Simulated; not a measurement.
Consider the ligand exchange at the Si–O bond: `[SiH3][O][Sn][O][SiH3]` + `CN[SiH2]O` → `CN([SiH3])[SiH2]O` + `[OH][Sn][O][SiH3]`.

Calculated with an electronic-structure code (gas phase, PBE0-D4/def2-TZVP geometries, no zero-point term in ΔE). CCSD(T)/CBS adds triple-zeta CCSD(T) − MP2 to the extrapolated MP2 energy (def2 sets, frozen cores). DFT in def2-TZVPP. B3LYP here is the variant with VWN-RPA as its local correlation; programs differ in this. Elements past krypton have def2 core potentials. For Sn outer-core shells are correlated without core-valence functions, which leaves a few kJ/mol of doubt a bond. One conformer a species, not always the lowest.

Task: Is it downhill or uphill in electronic energy at CCSD(T)/CBS, and by how much? (Estimate.)

Result: The calculation gave: Uphill: ΔE = +52.3 kJ/mol.

Task: What do these levels give: r2SCAN-D4, PBE0-D4, B3LYP-D4, ωB97X-V, PBE, r2SCAN, HF/def2-TZVPP, MP2/def2-TZVPP, CCSD/def2-TZVPP, HF/def2-QZVPP, MP2/def2-QZVPP, CCSD/CBS(def2)? (Estimate.)

Result: The calculation gave: r2SCAN-D4 50.5, PBE0-D4 49.0, B3LYP-D4 55.7, ωB97X-V 52.6, PBE 45.4, r2SCAN 50.7, HF/def2-TZVPP 72.3, MP2/def2-TZVPP 50.2, CCSD/def2-TZVPP 54.8, HF/def2-QZVPP 73.2, MP2/def2-QZVPP 51.1, CCSD/CBS(def2) 55.7 kJ/mol.

Largest T1 diagnostic among the species: 0.016.

From PBE to PBE0 (25 % exact exchange), in def2-TZVPP and without D4, ΔE moves by +4.2 kJ/mol. In def2-TZVPP, CCSD(T) changes the Hartree–Fock value by −20.9 kJ/mol (the triples alone add −3.4 kJ/mol) and MP2 changes it by −22.1 kJ/mol.

Wall times of runs on species here (8 to 14 atoms): PBE0-D4/def2-TZVPP single point (4 runs), 1.8 to 10 s each on 2 to 4 threads, plus one NVIDIA H100 GPU for 2 of the runs; PBE0-D4/def2-TZVP vibrational analysis (3 runs), 72 s to 2.4 min each on 2 to 4 threads, plus one NVIDIA H100 GPU for one of the runs. They ran on AMD EPYC 7R13 or Arm Neoverse V2. The hosts and some GPUs were shared, so the times are rough. The program was a development build.
